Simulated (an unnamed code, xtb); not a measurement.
## C4H6BNS: which of two isomers lies lower

We compare I, `NB1C=CC=C1S`, a singlet, with II, `NC1=CC=CB1S`, a singlet. Both are isolated molecules in the gas phase, relaxed with PBE0-D3(BJ)/def2-SVP; the shapes shown needn't be the lowest conformers.

I (Å):

```xyz
13

C    -0.6229    2.8641   -0.4322
C    -0.5396    1.6988   -1.1084
C    -0.4606    0.5052   -0.2221
C    -0.5088    0.8604    1.0811
B    -0.5496    2.4600    1.0875
N    -0.4559    3.2642    2.2139
S    -0.3344   -0.2392    2.4282
H    -0.3350    2.8886    3.1463
H    -0.4378    4.2747    2.1734
H    -0.7101    3.8371   -0.9192
H    -0.5396    1.5929   -2.1987
H    -0.3746   -0.5134   -0.6115
H    -0.9997    0.5038    3.3404
```

II (Å):

```yaml
atoms:
  - { symbol: C, position_ang: [-0.9720, 2.4999, 1.1251] }
  - { symbol: C, position_ang: [-0.7793, 2.9583, -0.1450] }
  - { symbol: C, position_ang: [-0.0396, 1.9555, -0.9224] }
  - { symbol: C, position_ang: [0.2926, 0.8151, -0.2483] }
  - { symbol: B, position_ang: [-0.2744, 1.0361, 1.1601] }
  - { symbol: N, position_ang: [-1.5996, 3.0919, 2.1629] }
  - { symbol: S, position_ang: [-0.2720, 0.0347, 2.6405] }
  - { symbol: H, position_ang: [-2.0124, 4.0105, 2.0807] }
  - { symbol: H, position_ang: [-1.6616, 2.6336, 3.0593] }
  - { symbol: H, position_ang: [-1.1099, 3.9154, -0.5538] }
  - { symbol: H, position_ang: [0.2138, 2.1420, -1.9735] }
  - { symbol: H, position_ang: [0.8403, -0.0161, -0.6911] }
  - { symbol: H, position_ang: [0.4032, -1.0264, 2.1491] }
```

Quicker runs give these differences E(II) − E(I): GFN2-xTB +4.0 kcal/mol; HF/STO-3G +18.8 kcal/mol (at GFN2-xTB geometries); r2SCAN-D4/def2-SVP +7.3 kcal/mol (at GFN2-xTB geometries).

Task: Estimate E(II) − E(I) at the level CCSD(T)/def2-SVP + ΔMP2/def2-TZVPP.

Result: Calculated at CCSD(T)/def2-SVP + ΔMP2/def2-TZVPP: E(II) − E(I) = +14.6 kcal/mol, so structure I lies lower.

How the difference moves with the method:

```
                             level              geometry  E(II) − E(I) (kcal/mol)  departure from the last row (kcal/mol)  job, with rough time for the two
                          GFN2-xTB              GFN2-xTB                      +4.0                                   −10.6                      optimisation
                         HF/STO-3G              GFN2-xTB                     +18.8                                    +4.2              single point, 0.38 s
                r2SCAN-D4/def2-SVP              GFN2-xTB                      +7.3                                    −7.3               single point, 3.1 s
              PBE0-D3(BJ)/def2-SVP  PBE0-D3(BJ)/def2-SVP                      +7.3                                    −7.3                optimisation, 51 s
                       HF/def2-SVP  PBE0-D3(BJ)/def2-SVP                     +10.1                                    −4.5           part of the CCSD(T) run
                      MP2/def2-SVP  PBE0-D3(BJ)/def2-SVP                     +11.9                                    −2.7           part of the CCSD(T) run
                  CCSD(T)/def2-SVP  PBE0-D3(BJ)/def2-SVP                     +12.3                                    −2.2                      single point
CCSD(T)/def2-SVP + ΔMP2/def2-TZVPP  PBE0-D3(BJ)/def2-SVP                     +14.6                                                        single point, 43 s
```

As drawn, II has 1 C–N, 1 B–S in place of 1 B–N, 1 C–S.

The levels shown agree on the order. The largest departure from CCSD(T)/def2-SVP + ΔMP2/def2-TZVPP is that of GFN2-xTB, 10.6 kcal/mol. The last row adds to CCSD(T) the change of the MP2 difference between the two basis sets, here +2.2 kcal/mol.

With thermal terms from frequencies at re-optimised GFN2-xTB minima (ideal gas, soft modes damped towards free rotors, one conformer each, 298.15 K, 1 atm): on the last row, ΔE + ΔZPE = +14.5, ΔH = +14.4, ΔG = +14.6 kcal/mol.

The correlated steps freeze 11 core orbitals. Codes used: unnamed code, xtb 6.7.1; the last row on 2 threads of Intel(R) Xeon(R) 6975P-C (Granite Rapids) on a shared host.
